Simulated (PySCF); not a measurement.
Calculation: PBE-D3(BJ)/def2-TZVP run with PySCF. All species are isolated molecules in the gas phase. One relaxed conformer stands for a flexible species; it need not be the lowest. 

Reference species (SMILES): `C(C=C)=[SiH2]` (C–C–C–Si torsion 180°) (neutral, multiplicity 1).

```yaml
HOMO–LUMO gap: 2.58 eV
HOMO: -5.08 eV
LUMO: -2.50 eV
```

Changed species: `C1C[SiH2]C=1`.

Question: Give the shifts of the HOMO–LUMO gap, HOMO and LUMO.

Answer: the HOMO–LUMO gap increases by 2.74 eV, to 5.32 eV; the HOMO drops by 1.48 eV, to -6.56 eV; the LUMO rises by 1.26 eV, to -1.24 eV.
